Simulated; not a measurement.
Values are calculated unless marked as measured or tabulated.
Task: Ac4+, configuration [Hg] 6p5. Code: a radial shooting solver on a logarithmic mesh with Libxc functionals. Model: scalar-relativistic Kohn-Sham, BLYP, spin-unpolarised, spherical densities, finite nucleus; Fermi nuclear charge, rms radius 5.6697 fm. Some entries of the table are withheld. Estimate them.

| orbital | occ. | eigenvalue (hartree) | <r> (bohr) | <r^2> (bohr^2) |
|---|---|---|---|---|
| 1s | 2 | -3933.437 | 0.01433 | 0.0002873 |
| 2s | 2 | -727.3038 | 0.06021 | (1) |
| 2p | 6 | -611.3721 | 0.05562 | 0.003790 |
| 3s | 2 | -182.3430 | 0.1553 | 0.02761 |
| 3p | 6 | -149.8580 | 0.1588 | 0.02926 |
| 3d | 10 | -120.1287 | (2) | 0.02431 |
| 4s | 2 | -46.26572 | 0.3378 | 0.1287 |
| 4p | 6 | -35.63459 | 0.3625 | 0.1492 |
| 4d | 10 | -24.41572 | 0.3773 | 0.1639 |
| 4f | 14 | (3) | 0.3787 | 0.1687 |
| 5s | 2 | -10.92989 | 0.7139 | 0.5695 |
| 5p | 6 | -7.71623 | 0.8039 | 0.7253 |
| 5d | 10 | -4.21840 | 0.9578 | (4) |
| 6s | 2 | -2.71837 | 1.567 | 2.734 |
| 6p | 5 | -1.92220 | 1.875 | 3.921 |

Result: 
(1) 2s <r^2> (bohr^2): 0.004311
(2) 3d <r> (bohr): 0.1442
(3) 4f eigenvalue (hartree): -12.34500
(4) 5d <r^2> (bohr^2): 1.042

The run behind this took 0.15 s of wall time on one thread (processor not recorded).
